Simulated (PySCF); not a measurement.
C5H9N, SMILES C#C[C@@H](C)CN. Atoms are numbered in the order given.

```xyz
15

C     -0.8488    -2.1521     0.6239
C     -0.7502    -1.0402     0.1516
C     -0.5925     0.3046    -0.4058
C     -0.9385     1.3817     0.6240
C      0.8257     0.4813    -0.9731
N      1.8178     0.3854     0.0736
H     -0.9538    -3.1367     1.0399
H     -1.2926     0.3861    -1.2568
H     -0.2050     1.3655     1.4413
H     -0.9048     2.3763     0.1537
H     -1.9440     1.2263     1.0397
H      0.9544    -0.2461    -1.8021
H      0.8822     1.4867    -1.4237
H      2.7504     0.5477    -0.2971
H      1.8144    -0.5554     0.4660
```

Coordinates come from a PBE0-D3(BJ)/def2-SVP optimisation. The structure was generated by enumeration; whether it is a known compound was not checked. One conformer was computed; it need not be the lowest.

Calculation: PySCF with PBE/def2-TZVP.

Atomic charges (e):

```csv
atom,Löwdin,IAO,meta-Löwdin,Mulliken
C1,-0.12,-0.27,-0.24,-0.18
C2,-0.09,-0.03,-0.03,-0.09
C3,-0.28,-0.12,-0.07,0.01
C4,-0.27,-0.42,-0.34,-0.35
C5,-0.32,-0.14,-0.10,-0.10
N6,-0.15,-0.59,-0.51,-0.49
H7,0.13,0.20,0.17,0.15
H8,0.17,0.16,0.13,0.08
H9,0.13,0.16,0.13,0.13
H10,0.12,0.14,0.11,0.11
H11,0.13,0.15,0.12,0.12
H12,0.12,0.11,0.09,0.10
H13,0.13,0.14,0.11,0.09
H14,0.15,0.25,0.22,0.21
H15,0.16,0.25,0.22,0.22
```

Problem. Give the Mayer and Wiberg (Löwdin basis) orders of the bonds. (Estimate from the structure and the level; the computed values follow.)

Solution. 
```json
[
 {"bond": "C1–C2", "Mayer": "2.65", "Wiberg": "2.94"},
 {"bond": "C2–C3", "Mayer": "1.23", "Wiberg": "1.23"},
 {"bond": "C3–C4", "Mayer": "0.97", "Wiberg": "1.20"},
 {"bond": "C3–C5", "Mayer": "0.95", "Wiberg": "1.14"},
 {"bond": "C5–N6", "Mayer": "1.08", "Wiberg": "1.47"},
 {"bond": "C1–H7", "Mayer": "1.01", "Wiberg": "0.92"},
 {"bond": "C3–H8", "Mayer": "0.92", "Wiberg": "0.76"},
 {"bond": "C4–H9", "Mayer": "0.96", "Wiberg": "0.89"},
 {"bond": "C4–H10", "Mayer": "0.96", "Wiberg": "0.89"},
 {"bond": "C4–H11", "Mayer": "0.96", "Wiberg": "0.90"},
 {"bond": "C5–H12", "Mayer": "0.94", "Wiberg": "0.86"},
 {"bond": "C5–H13", "Mayer": "0.94", "Wiberg": "0.85"},
 {"bond": "N6–H14", "Mayer": "0.93", "Wiberg": "0.95"},
 {"bond": "N6–H15", "Mayer": "0.92", "Wiberg": "0.94"}
]
```
